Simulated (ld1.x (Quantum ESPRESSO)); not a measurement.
**Building the RRKJ potential for xenon (Xe) (BLYP, fully relativistic).**

* Element: xenon (Xe)
* Generator: ld1.x (Quantum ESPRESSO) 7.5
* Type: norm-conserving RRKJ (Kleinman–Bylander form)
* Functional: BLYP
* Relativity: fully relativistic
* Frozen core: [Kr]
* Valence charge: 18
* Reference configuration: 4d10 5s2 5p6
* Partial waves: 5s (bound): rc 1.30 bohr; 5p (bound): rc 2.05 bohr; 4d (bound): rc 0.80 bohr
* Local potential: the d channel
* Core correction: none
* rho0: 0.01

Open shells are filled in proportion to 2j + 1 (rel_dist='average').

All-electron outer shells of the reference configuration (BLYP, scalar-relativistic, ld1.x):

| shell | level (eV) | outermost node (bohr) | outermost maximum (bohr) |
| --- | --- | --- | --- |
| 4s | -197.15 | 0.36 | 0.66 |
| 4p | -140.98 | 0.36 | 0.69 |
| 4d | -59.17 | 0.34 | 0.75 |
| 5s | -19.61 | 0.85 | 1.63 |
| 5p | -8.05 | 0.92 | 1.91 |

(1) Does this generation succeed?

## Answers

(1) No. ld1.x (Quantum ESPRESSO) 7.5 stopped with "compute_chi: n is too large": the Bessel-function wave could not be built (negative determinant in compute_phi), and the routine for χ then failed on it.

The run behind this lasted 0.11 s of wall time on one thread (processor not recorded).
